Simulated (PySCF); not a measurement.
ClGe, charge +1, singlet, at a GFN2-xTB geometry (a state made from the parent by changing its charge); HF/pcseg-1 run with PySCF.

PySCF was given this input:
```python
from pyscf import gto, scf

mol = gto.Mole()
mol.atom = '''
    Cl   -0.00000000   -0.00000000   -1.31702698
    Ge    0.00000000    0.00000000    0.69967058
'''
mol.basis = 'pcseg-1'
mol.charge = 1
mol.verbose = 4
mol.build()

mf = scf.RHF(mol)
mf.kernel()
mf.analyze()
```

### Question
Write the output that PySCF gives for this input, abridged.

### Answer

```
PySCF version 2.14.0

[INPUT] verbose = 4
[INPUT] num. atoms = 2
[INPUT] num. electrons = 48
[INPUT] charge = 1
[INPUT] spin (= nelec alpha-beta = 2S) = 0
[INPUT] symmetry False subgroup None
[INPUT] Mole.unit = angstrom
[INPUT] Symbol           X                Y                Z      unit          X                Y                Z       unit  Magmom
[INPUT]  1 Cl     0.000000000000   0.000000000000  -1.317026980000 AA    0.000000000000   0.000000000000  -2.488820290863 Bohr   0.0
[INPUT]  2 Ge     0.000000000000   0.000000000000   0.699670580000 AA    0.000000000000   0.000000000000   1.322185773616 Bohr   0.0

nuclear repulsion = 142.744459283463
number of shells = 6
number of NR pGTOs = 126
number of NR cGTOs = 45
basis = pcseg-1
ecp = {}

******** <class 'pyscf.scf.hf.RHF'> ********
method = RHF
initial guess = minao
damping factor = 0
level_shift factor = 0
DIIS = <class 'pyscf.scf.diis.CDIIS'>
diis_start_cycle = 1
diis_space = 8
diis_damp = 0
SCF conv_tol = 1e-09
SCF conv_tol_grad = None
SCF max_cycles = 50
direct_scf = True
direct_scf_tol = 1e-13
Set gradient conv threshold to 3.16228e-05
Initial guess from minao.
init E= -2533.95852656194
  HOMO = -0.341578944734905  LUMO = -0.0391605662679417  gap/eV = 8.22922
cycle= 1 E= -2534.25618412025  delta_E= -0.298  |g|= 0.342  |ddm|= 1.57
  HOMO = -0.70733011914959  LUMO = -0.286323123316479  gap/eV = 11.45618
cycle= 2 E= -2534.30080071181  delta_E= -0.0446  |g|= 0.155  |ddm|= 0.966
  HOMO = -0.694219011704848  LUMO = -0.242646462617021  gap/eV = 12.28791
cycle= 3 E= -2534.30827412918  delta_E= -0.00747  |g|= 0.0239  |ddm|= 0.22
  HOMO = -0.686041185988167  LUMO = -0.234583997813135  gap/eV = 12.28478
cycle= 4 E= -2534.30852234732  delta_E= -0.000248  |g|= 0.00666  |ddm|= 0.0591
  HOMO = -0.686684778368299  LUMO = -0.234189285903911  gap/eV = 12.31303
cycle= 5 E= -2534.30855038233  delta_E= -2.8e-05  |g|= 0.00202  |ddm|= 0.0167
  HOMO = -0.686750274696208  LUMO = -0.234404992626168  gap/eV = 12.30894
cycle= 6 E= -2534.30855434263  delta_E= -3.96e-06  |g|= 0.000563  |ddm|= 0.00701
  HOMO = -0.686722816823903  LUMO = -0.234432668500016  gap/eV = 12.30744
cycle= 7 E= -2534.30855472007  delta_E= -3.77e-07  |g|= 0.000136  |ddm|= 0.00211
  HOMO = -0.686695055821342  LUMO = -0.234431499253089  gap/eV = 12.30672
cycle= 8 E= -2534.30855474063  delta_E= -2.06e-08  |g|= 1.4e-05  |ddm|= 0.000546
  HOMO = -0.686689954163236  LUMO = -0.234429737805638  gap/eV = 12.30663
cycle= 9 E= -2534.30855474075  delta_E= -1.24e-10  |g|= 1.26e-06  |ddm|= 4.34e-05
  HOMO = -0.68669007651302  LUMO = -0.234429690150614  gap/eV = 12.30663
Extra cycle  E= -2534.30855474075  delta_E= -4.09e-12  |g|= 3.76e-07  |ddm|= 3.13e-06
converged SCF energy = -2534.30855474075
**** SCF Summaries ****
Total Energy =                       -2534.308554740753607
Nuclear Repulsion Energy =             142.744459283463414
One-electron Energy =                -3800.369080125788969
Two-electron Energy =                 1123.316066101572005
Two-electron Coulomb Energy =         1228.047566191514079
DFT Exchange-Correlation Energy =     -104.731500089942074
HOMO-LUMO gap [eV] =                    12.306631954861796
**** MO energy ****
MO #1   energy= -405.510134377273  occ= 2
MO #2   energy= -105.05053486568   occ= 2
MO #3   energy= -52.44946686385    occ= 2
MO #4   energy= -46.5737240112776  occ= 2
MO #5   energy= -46.5737240112774  occ= 2
MO #6   energy= -46.5723467957148  occ= 2
MO #7   energy= -10.7976446658598  occ= 2
MO #8   energy= -8.27616531306192  occ= 2
MO #9   energy= -8.27344623358273  occ= 2
MO #10  energy= -8.27344623358272  occ= 2
MO #11  energy= -7.53264065596207  occ= 2
MO #12  energy= -5.52658073253606  occ= 2
MO #13  energy= -5.52658073253602  occ= 2
MO #14  energy= -5.52276934532987  occ= 2
MO #15  energy= -2.00127334091511  occ= 2
MO #16  energy= -2.00127334091511  occ= 2
MO #17  energy= -1.99896793377044  occ= 2
MO #18  energy= -1.99609527070912  occ= 2
MO #19  energy= -1.9960952707091   occ= 2
MO #20  energy= -1.36096699244423  occ= 2
MO #21  energy= -0.90894522955123  occ= 2
MO #22  energy= -0.729481138965613 occ= 2
MO #23  energy= -0.729481138965607 occ= 2
MO #24  energy= -0.68669007651302  occ= 2
MO #25  energy= -0.234429690150614 occ= 0
MO #26  energy= -0.234429690150606 occ= 0
MO #27  energy= -0.0885778190822069 occ= 0
MO #28  energy= 0.0663347806320769 occ= 0
MO #29  energy= 0.177258052308068  occ= 0
MO #30  energy= 0.177258052308071  occ= 0
MO #31  energy= 0.191734528292113  occ= 0
MO #32  energy= 0.191734528292126  occ= 0
 ** Mulliken pop on meta-lowdin orthogonal AOs  **
 ** Mulliken pop  **
 ** Mulliken atomic charges  **
charge of    0Cl =     -0.05808
charge of    1Ge =      1.05808

WARN: System has nonzero charge 1; the dipole moment is origin-dependent.
Location of origin: [0. 0. 0.]

Dipole moment(X, Y, Z, Debye): -0.00000,  0.00000,  2.51465
```
